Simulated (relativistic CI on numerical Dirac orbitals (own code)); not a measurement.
**Forbidden transitions in Cm82+**

Calculated at this level of theory: Dirac-Coulomb-Breit CI, separate exchange-only KLI orbitals for each configuration, QED by a radiative potential, unscaled Slater integrals (own radial code, finite nucleus).

Configurations in the expansion (outside the closed core [Ne]): 3s2 3p2, 3s2 3p 3d, 3s 3p3, 3s2 3d2, 3p4, 3s 3p2 3d, 3p2 3d2, 3s 3p 3d2, 3p3 3d, 3s2 3d 4s, 3s2 3d 4p, 3s2 3p 4s, 3s 3p 3d 4s, 3s2 3p 4p, 3p3 4s, 3s 3p 3d 4p, 3p3 4p, 3s2 3p 4d, 3s2 3p 4f, 3s 3p2 4s, 3p2 3d 4s, 3p2 3d 4p, 3s 3p2 4p, 3s 3p2 4d, 3s 3p2 4f, 3s2 4s2, 3s2 3p 5s, 3s2 4s 4p, 3s2 3p 5p, 3s2 3p 5d, 3s2 3p 5f, 3s2 4p2, 3s2 3p 5g, 3s 3p 4s2, 3s 3p 4s 4p, 3s 3p2 5s. Levels of other configurations are missing.

```tsv
λ vac (nm)	Lower	Upper	Type	A (s⁻¹)	gf	Branching (%)
0.64628	3s 3p2 3d 3D_2 [9]	3p2 3d2 3P_0 [94]	E2	1.16e+10	7.23e-05	2.8
0.66208	3s2 3p2 3P_0 [1]	3s 3p2 3d 3D_2 [9]	E2	3.66e+09	1.20e-04	3.1
0.66930	3s2 3p2 1D_2 [3]	3s 3p2 3d 3G_4 [31]	E2	2.80e+09	1.69e-04	2.3
0.92755	3s2 3p2 3P_1 [2]	3s2 3p2 1S_0 [15]	M1	1.98e+10	2.56e-04	45.5
0.93590	3s2 3p2 1D_2 [3]	3s2 3p2 1S_0 [15]	E2	2.06e+09	2.71e-05	4.7
0.94774	3s2 3p2 3P_1 [2]	3s2 3p2 3P_2 [14]	M1	9.44e+09	6.35e-04	16.9
0.95625	3s2 3p2 3P_0 [1]	3s2 3p2 1D_2 [3]	E2	7.50e+08	5.14e-05	100.0
0.95647	3s2 3p2 1D_2 [3]	3s2 3p2 3P_2 [14]	E2	1.32e+09	9.07e-05	2.4
0.95647	3s2 3p2 1D_2 [3]	3s2 3p2 3P_2 [14]	M1	9.40e+09	6.44e-04	16.8
0.96514	3s2 3p2 3P_0 [1]	3s2 3p2 3P_1 [2]	M1	1.23e+10	5.14e-04	100.0
0.97187	3s2 3p 3d 3P°_2 [10]	3s2 3p 3d 3F°_4 [32]	E2	5.42e+08	6.90e-05	2.5
0.97446	3s2 3p 3d 3F°_3 [11]	3s2 3p 3d 3F°_4 [32]	M1	9.37e+09	1.20e-03	43.0
0.99125	3s 3p2 3d 3D_1 [8]	3s 3p2 3d 5D_0 [27]	M1	9.92e+09	1.46e-04	4.1
1.0099	3s 3p2 3d 3D_3 [12]	3s 3p2 3d 5D_4 [48]	M1	9.74e+09	1.34e-03	7.4
```

Terms are leading LS components. Brackets give the number of a level in order of energy, since labels repeat. The list gives strong lines, with weight on those to low levels, among the lowest 400 of 1108 levels, so that lines to higher ones, which can be the strongest, are missing. Levels whose partners in the same complex of configurations lie outside the list can be far off, and so can their lines. Rates are taken at the computed energies, electric ones in the length gauge.

At this charge energies of transitions that change n are usually good to better than 1 %, and those within a shell (Δn = 0) to a few per cent.

LS names give the leading component of a level, which can be under half, so a name can repeat, a term be missing and a line seem to break the LS rules.

Time and hardware: the calculation behind this took 2.7 s of wall time on one thread (processor not recorded).
